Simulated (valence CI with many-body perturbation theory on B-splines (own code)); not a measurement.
## Rg VII: electric-dipole lines

Calculated by configuration interaction combined with many-body perturbation theory (CI+MBPT): five valence electrons over a frozen Dirac-Fock core [Rn] 5f14, a basis of 7 s, 7 p, 8 d, 6 f, 4 g, 1 h functions for each j, with the one-electron correlation potential Σ1, the two-electron term Σ2, the three-electron term Σ3, Breit, model QED; selected CI, second order for the rest, scaled by the run's own slope (own B-spline code, finite nucleus).

No measured levels were compared; by estimate terms of the open shell hold to 2 to 4 % of their energy, and close levels can change places; different configurations can be misplaced against each other by 1,000 to 8,000 cm⁻¹. Among the levels kept, up to 1600 cm⁻¹ of a level comes from second order outside the variational space, and about a tenth of that is noise between levels of different J, which matters for small intervals. The start configuration was taken from a lighter ion of the sequence.

Lines 101 to 150 of 556 in falling wavelength, among levels below 261290 cm⁻¹, chosen from the strongest by gf and those to the six lowest levels. Wavelengths and rates use the calculated energies, so an error of 2000 cm⁻¹ moves a line at 1114 Å by 2.2 % and its rate by three times that or more. Electric multipoles are in the length gauge, E1 and E2 with the static RPA response of the core. Weak lines are less certain than strong ones. Lines between different terms over intervals too small for the method are left out, as are lines whose strength nearly cancels. Where a level lies close to another of its J and parity, the split of strength between their lines is uncertain. The highest levels of a list are the least certain.

Levels are named by their leading jj configuration (3d3/2^4 stands for four electrons in 3d with j = 3/2), which in mixed levels can hold well under half, so a name can repeat and another be missing. Letters in brackets count levels of one name in rising energy.

```csv
λ vac (Å),Upper,Lower,A (s⁻¹),log gf,Branch %
1114,(6d3/2 6d5/2^3 7p1/2) J=5/2 [d],(6d3/2 6d5/2^3 7s) J=7/2 [d],1.11e+08,-0.91,1.7
1107,(6d3/2^2 6d5/2^2 7p1/2) J=1/2 [b],(6d3/2^2 6d5/2^2 7s) J=3/2 [b],3.98e+08,-0.83,9.1
1107,(6d3/2^3 6d5/2 7p1/2) J=9/2,(6d3/2^3 6d5/2 7s) J=9/2,3.14e+08,-0.24,29.7
1106,(6d3/2^3 6d5/2 7p1/2) J=9/2,(6d3/2^3 6d5/2 7s) J=7/2 [a],2.04e+08,-0.43,19.3
1104,(6d3/2 6d5/2^3 7p1/2) J=5/2 [c],(6d3/2 6d5/2^3 7s) J=7/2 [c],5.22e+08,-0.24,8.1
1103,(6d3/2^2 6d5/2 7s 7p1/2) J=3/2 [c],(6d3/2^2 6d5/2 7s^2) J=5/2 [a],1.41e+08,-0.99,2.1
1102,(6d3/2^2 6d5/2^2 7p1/2) J=5/2 [f],(6d3/2^2 6d5/2^2 7s) J=5/2 [e],2.96e+08,-0.49,7.0
1102,(6d3/2^2 6d5/2^2 7p1/2) J=5/2 [d],(6d3/2^2 6d5/2^2 7s) J=7/2 [c],1.61e+08,-0.75,4.4
1102,(6d3/2 6d5/2^3 7p1/2) J=9/2 [a],(6d3/2 6d5/2^3 7s) J=11/2 [a],1.98e+08,-0.44,5.4
1101,(6d3/2^2 6d5/2 7s 7p1/2) J=7/2 [c],(6d3/2 6d5/2^3 7s) J=9/2 [c],2.75e+08,-0.40,5.2
1100,(6d3/2^3 6d5/2 7p1/2) J=7/2 [a],(6d3/2^3 6d5/2 7s) J=9/2,2.16e+08,-0.50,14.9
1099,(6d3/2^3 6d5/2 7p1/2) J=7/2 [a],(6d3/2^3 6d5/2 7s) J=7/2 [a],3.90e+08,-0.25,26.9
1098,(6d3/2 6d5/2^3 7p1/2) J=11/2 [a],(6d3/2 6d5/2^3 7s) J=13/2,1.94e+08,-0.38,5.2
1096,(6d3/2^2 6d5/2^2 7p1/2) J=7/2 [c],(6d3/2^2 6d5/2^2 7s) J=5/2 [b],1.55e+08,-0.65,4.4
1095,(6d3/2^2 6d5/2^2 7p1/2) J=3/2 [d],(6d3/2^2 6d5/2^2 7s) J=5/2 [d],5.57e+08,-0.40,7.3
1093,(6d3/2^2 6d5/2^2 7p1/2) J=9/2 [b],(6d3/2^2 6d5/2^2 7s) J=7/2 [b],1.25e+08,-0.65,3.5
1092,(6d3/2 6d5/2^3 7p1/2) J=9/2 [b],(6d3/2 6d5/2^3 7s) J=7/2 [b],1.50e+08,-0.57,2.5
1091,(6d3/2^2 6d5/2^2 7p1/2) J=7/2 [d],(6d3/2^2 6d5/2^2 7s) J=9/2 [c],6.13e+08,-0.06,11.1
1091,(6d3/2 6d5/2^3 7p1/2) J=9/2 [a],(6d3/2 6d5/2^3 7s) J=9/2 [a],3.09e+08,-0.26,8.4
1090,(6d3/2^2 6d5/2^2 7p1/2) J=3/2 [e],(6d3/2^2 6d5/2^2 7s) J=5/2 [e],6.03e+08,-0.37,9.2
1089,(6d3/2^2 6d5/2^2 7p1/2) J=11/2 [a],(6d3/2^2 6d5/2^2 7s) J=11/2 [a],4.79e+08,0.01,24.2
1087,(6d3/2^2 6d5/2^2 7p1/2) J=13/2,(6d3/2^2 6d5/2^2 7s) J=13/2,4.98e+08,0.09,26.9
1086,(6d3/2^2 6d5/2^2 7p1/2) J=7/2 [a],(6d3/2^2 6d5/2^2 7s) J=9/2 [a],2.34e+08,-0.48,9.1
1086,(6d3/2 6d5/2^3 7p1/2) J=5/2 [a],(6d3/2 6d5/2^3 7s) J=7/2 [a],4.57e+08,-0.31,10.1
1084,(6d3/2^2 6d5/2^2 7p1/2) J=5/2 [b],(6d3/2^2 6d5/2^2 7s) J=3/2 [a],1.77e+08,-0.73,3.7
1084,(6d3/2 6d5/2^3 7p1/2) J=3/2 [b],(6d3/2 6d5/2^3 7s) J=5/2 [b],4.06e+08,-0.54,6.3
1081,(6d3/2^2 6d5/2^2 7p1/2) J=3/2 [c],(6d3/2^2 6d5/2^2 7s) J=5/2 [b],3.50e+08,-0.61,8.5
1077,(6d3/2^3 6d5/2 7p1/2) J=5/2 [a],(6d3/2^3 6d5/2 7s) J=5/2 [a],3.67e+08,-0.42,31.0
1075,(6d3/2 6d5/2^3 7p1/2) J=5/2 [e],(6d3/2 6d5/2^3 7s) J=7/2 [d],2.26e+08,-0.63,1.8
1074,(6d3/2^2 6d5/2 7s 7p1/2) J=7/2 [c],(6d3/2 6d5/2^3 7s) J=7/2 [d],1.21e+08,-0.78,2.3
1072,(6d3/2^3 6d5/2 7p1/2) J=3/2 [a],(6d3/2^3 6d5/2 7s) J=3/2 [a],4.35e+08,-0.52,28.9
1071,(6d3/2^2 6d5/2^2 7p1/2) J=7/2 [a],(6d3/2 6d5/2^4) J=9/2,1.84e+08,-0.60,7.2
1070,(6d3/2^2 6d5/2^2 7p1/2) J=7/2 [e],(6d3/2^2 6d5/2^2 7s) J=9/2 [d],6.94e+08,-0.02,12.7
1069,(6d3/2^2 6d5/2^2 7p1/2) J=9/2 [a],(6d3/2^2 6d5/2^2 7s) J=9/2 [a],2.27e+08,-0.41,10.9
1068,(6d3/2^2 6d5/2^2 7p1/2) J=11/2 [b],(6d3/2^2 6d5/2^2 7s) J=9/2 [b],8.08e+07,-0.78,1.2
1064,(6d3/2^2 6d5/2 7s 7p1/2) J=9/2 [b],(6d3/2 6d5/2^3 7s) J=9/2 [c],6.24e+07,-0.97,0.8
1063,(6d3/2^2 6d5/2^2 7p1/2) J=5/2 [e],(6d3/2^2 6d5/2^2 7s) J=7/2 [c],1.32e+08,-0.87,2.7
1061,(6d3/2 6d5/2^3 7p1/2) J=7/2 [b],(6d3/2 6d5/2^3 7s) J=9/2 [a],1.82e+08,-0.61,3.6
1059,(6d3/2 6d5/2^3 7p1/2) J=11/2 [a],(6d3/2 6d5/2^3 7s) J=11/2 [a],4.49e+08,-0.04,11.9
1058,(6d3/2 6d5/2^3 7p1/2) J=5/2 [f],(6d3/2 6d5/2^3 7s) J=5/2 [d],1.25e+08,-0.90,2.3
1057,(6d3/2^3 6d5/2 7p1/2) J=1/2,(6d3/2^2 6d5/2^3) J=3/2 [a],3.49e+08,-0.93,31.1
1056,(6d3/2 6d5/2^3 7p1/2) J=13/2,(6d3/2 6d5/2^3 7s) J=13/2,5.26e+08,0.09,14.7
1054,(6d3/2^2 6d5/2^2 7p1/2) J=9/2 [a],(6d3/2 6d5/2^4) J=9/2,2.49e+08,-0.38,12.0
1054,(6d3/2^2 6d5/2^2 7p1/2) J=9/2 [d],(6d3/2^2 6d5/2^2 7s) J=9/2 [d],4.61e+08,-0.11,10.2
1054,(6d3/2^2 6d5/2^2 7p1/2) J=3/2 [a],(6d3/2^2 6d5/2^3) J=5/2 [d],1.62e+08,-0.97,7.8
1051,(6d3/2^2 6d5/2^2 7p1/2) J=7/2 [b],(6d3/2^2 6d5/2^2 7s) J=7/2 [a],1.52e+08,-0.70,3.9
1045,(6d3/2^3 6d5/2 7p1/2) J=3/2 [b],(6d3/2^3 6d5/2 7s) J=5/2 [a],5.49e+08,-0.44,16.2
1044,(6d3/2^2 6d5/2^2 7p1/2) J=13/2,(6d3/2^2 6d5/2^2 7s) J=11/2 [a],1.48e+08,-0.47,8.0
1042,(6d3/2^2 6d5/2^2 7p1/2) J=9/2 [b],(6d3/2^2 6d5/2^2 7s) J=11/2 [a],4.22e+08,-0.16,11.8
1036,(6d3/2^2 6d5/2^2 7p1/2) J=5/2 [b],(6d3/2^2 6d5/2^2 7s) J=7/2 [a],2.19e+08,-0.68,4.6
```

Timing: the run behind this took 16 min (wall time) on one thread of Intel Xeon at 2.3 GHz. The host was shared with other jobs.
